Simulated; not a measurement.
Cm I, configuration [Rn] 5f7 6d1 7s2 (the NIST ground configuration). Calculated with a radial shooting solver on a logarithmic mesh with Libxc functionals: Dirac Kohn-Sham, PBE, spin-unpolarised, spherical densities, finite nucleus; open shells fill j = l - 1/2 first; Fermi nuclear charge, rms radius 5.8153 fm.

Spin-orbit splittings of the eigenvalues, e(l+1/2) - e(l-1/2), with zeta = 2 splitting/(2l+1) and mean radii in bohr:

| shell | occ. | splitting (eV) | zeta (eV) | <r> j=l-1/2 | <r> j=l+1/2 |
|---|---|---|---|---|---|
| 2p | 6 | 4739 | 3159 | 0.04254 | 0.05333 |
| 3p | 6 | 1104 | 736.0 | 0.1292 | 0.1486 |
| 3d | 10 | 218.5 | 87.39 | 0.1278 | 0.1334 |
| 4p | 6 | 294.0 | 196.0 | 0.2961 | 0.3337 |
| 4d | 10 | 53.28 | 21.31 | 0.3287 | 0.3397 |
| 4f | 14 | 14.39 | 4.110 | 0.3250 | 0.3303 |
| 5p | 6 | 73.15 | 48.77 | 0.6354 | 0.7150 |
| 5d | 10 | 10.92 | 4.370 | 0.7899 | 0.8176 |
| 5f | 7 | 1.380 | 0.3942 | 1.222 | 1.265 |
| 6p | 6 | 11.78 | 7.854 | 1.505 | 1.763 |
| 6d | 1 | 0.5531 | 0.2212 | 3.086 | 3.384 |
| 7p | 0 | 0.6333 | 0.4222 | 5.224 | 6.330 |

Timing: the run behind this needed 0.32 s on one thread of Arm Neoverse N1. The host was shared, so the time is rough.
